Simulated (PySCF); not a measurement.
A homologous series of growing length: n-germane amino/cyano. Isolated molecules, 0 K electronic values unless said otherwise. One relaxed conformer stands for each flexible species; it need not be the lowest. Strings in code marks are SMILES.

Calculation: PBE-D3(BJ)/def2-TZVP // PBE0-D3(BJ)/def2-SVP (PySCF). 

```json
[
 {"n": "2", "species": "`[NH2][GeH2][GeH2][C]#N`", "LUMO (eV)": "-1.42"},
 {"n": "3", "species": "`N#[C][GeH2][GeH2][GeH2][NH2]`", "LUMO (eV)": "-1.64"},
 {"n": "4", "species": "`N#[C][GeH2][GeH2][GeH2][GeH2][NH2]`", "LUMO (eV)": "-1.82"},
 {"n": "5", "species": "`N#[C][GeH2][GeH2][GeH2][GeH2][GeH2][NH2]`", "LUMO (eV)": "-1.93"}
]
```

### Question
Fit the LUMO to a + b/n by least squares and give the limit of the infinite chain.

### Answer
a = -2.24 eV and b = 1.68 eV, with a largest residual of 0.04 eV. The limit a is a rough one, since such series level off at large n.
